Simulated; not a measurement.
Reactions of `N[SiH2][SiH](F)S`.

Calculated with an electronic-structure code (gas phase, PBE0-D4/def2-TZVP geometries, no zero-point term in ΔE). CCSD(T)/CBS is the MP2 limit (def2-TZVPP, def2-QZVPP) plus CCSD(T) − MP2 in def2-TZVPP, frozen cores. This one scheme is used for every species. Each species was taken in one conformer, which may not be the lowest.

Task: Order these by ΔE at CCSD(T)/CBS, lowest first. (Estimate.)
A. `N[SiH2][SiH](F)S` + SiH₄ → `N[SiH2][SiH](F)[SiH3]` + H₂S
B. `N[SiH2][SiH](F)S` + H–F → `F[SiH2][SiH](F)S` + NH₃
C. `N[SiH2][SiH](F)S` → `N[SiH2]F` + `[SiH]S`
D. `N[SiH2][SiH](F)S` + H₂O → `O[SiH2][SiH](F)S` + NH₃
E. `N[SiH2][SiH](F)S` + CH₃OH → `CO[SiH](F)S` + `N[SiH3]`
F. `N[SiH2][SiH](F)S` + H₂ → `F[SiH]([SiH3])S` + NH₃
G. `N[SiH2][SiH](F)S` + H₂ → `N[SiH2][SiH2]F` + H₂S
H. `N[SiH2][SiH](F)S` → `N[SiH2]S` + `F[SiH]`

Result: E (-1.21 eV), B (-0.78 eV), D (-0.35 eV), F (+0.21 eV), G (+0.57 eV), A (+0.80 eV), C (+1.42 eV), H (+2.05 eV).

Largest T1 diagnostic: 0.016, for `[SiH]S`.

Wall-clock times of runs on species here: PBE0-D4/def2-TZVP vibrational analysis (16 runs), 0.15 s to 2.7 min each. They ran on 2 to 4 threads of various AMD EPYC, Arm Neoverse and Intel Xeon processors (where recorded). Some shared hosts; development build.
